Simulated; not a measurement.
All-electron atom: Sc4+ in [Ne] 3s1.75 3p5 4f0.25 (fractional occupations, a model configuration). Calculated with a radial shooting solver on a logarithmic mesh with Libxc functionals: non-relativistic Kohn-Sham, r2SCAN, spin-polarised, spherical densities, point nucleus; open shells are filled with parallel spins first; meta-GGA in the generalised Kohn-Sham scheme.

Normalised radial functions P(r) = r R(r), r in bohr:

r,3s up,3s down,3p down
0.008106,0.1425,0.1416,0.0065
0.01064,0.1769,0.1757,0.0109
0.01397,0.2155,0.2141,0.0181
0.01833,0.2559,0.2542,0.0298
0.02387,0.2922,0.2902,0.0478
0.03133,0.3184,0.3162,0.0761
0.04113,0.3209,0.3187,0.1186
0.05398,0.2837,0.2818,0.1790
0.07085,0.1904,0.1890,0.2593
0.093,0.0313,0.0310,0.3561
0.1221,-0.1839,-0.1828,0.4554
0.1602,-0.4106,-0.4080,0.5269
0.2103,-0.5645,-0.5607,0.5239
0.2761,-0.5408,-0.5368,0.3936
0.3624,-0.2688,-0.2657,0.1074
0.4756,0.2175,0.2171,-0.3021
0.6243,0.7509,0.7472,-0.7297
0.8195,1.0802,1.0731,-1.0062
1.076,1.0420,1.0396,-1.0083
1.412,0.7128,0.7184,-0.7563
1.838,0.3466,0.3551,-0.4220
2.413,0.1061,0.1116,-0.1588
3.167,0.0190,0.0203,-0.0373
4.157,0.0017,0.0019,-0.0048
5.457,0.0001,0.0001,-0.0003
7.163,0.0000,0.0000,0.0000
9.402,0.0000,0.0000,0.0000
12.34,0.0000,0.0000,0.0000

3s up: eigenvalue -111.00 eV, 2 radial nodes at r = 0.0971, 0.425 bohr, <r> = 1.03 bohr, 90 % of the charge inside 1.52 bohr. 3s down: eigenvalue -108.24 eV, 2 radial nodes at r = 0.0971, 0.425 bohr, <r> = 1.04 bohr, 90 % of the charge inside 1.54 bohr. 3p down: eigenvalue -85.515 eV, 1 radial node at r = 0.392 bohr, <r> = 1.09 bohr, 90 % of the charge inside 1.64 bohr.

The run behind this took 0.15 s (wall time) on one thread (processor not recorded).
